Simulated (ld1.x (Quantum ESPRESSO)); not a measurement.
## Co: excitation energies, all-electron against TM

ld1.x (Quantum ESPRESSO) 7.5 input, shortened:

```
&input
   title='Co', zed=27., rel=0, dft='PBE', iswitch=3,
   config='[Ar] 3d7.5 4s1.5 4p0'
 /
 &inputp
   pseudotype=2, tm=.true., lloc=0,
   nlcc=.true., rcore=0.95
 /
3
3P  2  1   6.00   0.00  1.30  1.30  0.0
3D  3  2   7.50   0.00  1.35  1.35  0.0
3S  1  0   2.00   0.00  1.15  1.15  0.0
 &test
   configts(1)='3s2 3p6 3d7.5 4s1.5 4p0'
 /
```

Occupied shells without a wave of their own: 4s. They enter only through the test configuration that unscreens the potential, and ld1.x also counts them in the model core charge.

Energies are relative to the spin-unpolarised reference configuration 3s2 3p6 3d7.5 4s1.5 4p0; without spin polarisation the order of configurations can differ from experiment. The frozen-core shift is the all-electron ΔE with the core orbitals held at their reference shape minus the fully relaxed ΔE.

ld1.x takes every shell without a wave as core, so the model core holds the 4s electrons as well and exchange and correlation see them twice. This cancels in the reference configuration, but the file is broken for other ones, and its errors say nothing about a proper core correction.

| valence configuration | charge | ΔE all-electron (eV) | error AE − PS (meV) | frozen-core shift (meV) |
| --- | --- | --- | --- | --- |
| 3s2 3p6 3d7 4s2 4p0 | 0 | 1.147 | +250 | +0.1 |
| 3s2 3p6 3d7 4s1 4p0 | +1 | 10.027 | -412 | 0.0 |
| 3s2 3p6 3d7 4s0 4p0 | +2 | 26.569 | -1680 | 0.0 |
| 3s2 3p6 3d7 4s1.5 4p0 | +0.5 | 4.686 | -11 | 0.0 |
| 3s2 3p6 3d7 4s1 4p1 | 0 | 5.352 | -209 | 0.0 |
| 3s2 3p6 3d5 4s0 4p0 | +4 | 118.346 | -3180 | +0.7 |
| 3s2 3p6 3d6 4s0 4p0 | +3 | 62.671 | -2477 | +0.1 |

Levels in the configuration 3s2 3p6 3d7 4s1 4p0:

```json
{"level": "3s", "all-electron (eV)": "-108.651", "pseudo (eV)": "-108.935"}
{"level": "3p", "all-electron (eV)": "-73.870", "pseudo (eV)": "-74.153"}
{"level": "3d", "all-electron (eV)": "-17.201", "pseudo (eV)": "-17.472"}
{"level": "4s", "all-electron (eV)": "-12.565", "pseudo (eV)": "-13.518"}
```

The potential misses its own reference levels by up to 0.4 eV.

The run behind this took 1.7 s (wall time) on one thread (processor not recorded).
